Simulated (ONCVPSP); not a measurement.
## thallium (Tl): ONCV pseudisation with LDA (Perdew-Wang 92), scalar-relativistic reference atom.

* Element: thallium
* Generator: ONCVPSP 4.0.1
* Type: optimised norm-conserving Vanderbilt (ONCV)
* Functional: LDA (Perdew-Wang 92)
* Relativity: scalar-relativistic
* Frozen core: [Xe] 4f14 5d10
* Valence charge: 3
* Reference configuration: 6s1 (charge +2)
* Partial waves: 6s: rc 2.15 bohr, ncon 4, nbas 8, qcut 2.4 1/bohr, 3 projectors, debl 2.4 Ha; p scattering state at 0.08 Ha: rc 1.75 bohr, ncon 3, nbas 8, qcut 4.5 1/bohr, 2 projectors, debl 0.3 Ha
* Local potential: polynomial inside 1.40 bohr (lpopt 5, dvloc0 1 Ha)
* Core correction: Teter function fitted to the true core (icmod 2), fcfact 0.2

In the p channel the program set the typed energies aside and used 0.050, 0.350 Ha.

All-electron outer shells of the reference configuration (LDA (PZ), scalar-relativistic, ld1.x):

```json
{"shell": "5d", "level (eV)": "-33.42", "outermost node (bohr)": "0.53", "outermost maximum (bohr)": "1.11"}
{"shell": "6s", "level (eV)": "-25.82", "outermost node (bohr)": "1.04", "outermost maximum (bohr)": "2.00"}
```

**Question.** Does the generator finish with these settings?

**Answer.** Yes, a potential is produced and its reference levels are reproduced.

**Question.** Estimate the cutoffs (Ha) at which the residual kinetic energy of the hardest occupied pseudo-wave falls to 1 and 0.1 mHa per electron.

**Answer.** 31 Ha and 38 Ha.

**Question.** Does the potential have ghost states?

**Answer.** Ghosts flagged at negative energy: p at -115.1 eV; GHOST(+) flagged for p at 35.2 eV, s at 53.4 eV. A true bound ghost makes a file unfit for plane-wave use.

**Question.** Tests: 6s2 6p1; 6s2; 6s2 6p0.5; 6s0 6p3. Which has the largest error in its energy relative to the reference configuration, and how large is it?

**Answer.** 6s0 6p3, with +376 meV (all-electron minus pseudo) on -11.20 eV.

Cost: the ONCVPSP run behind this needed 3.1 s (wall time) on one thread (processor not recorded).
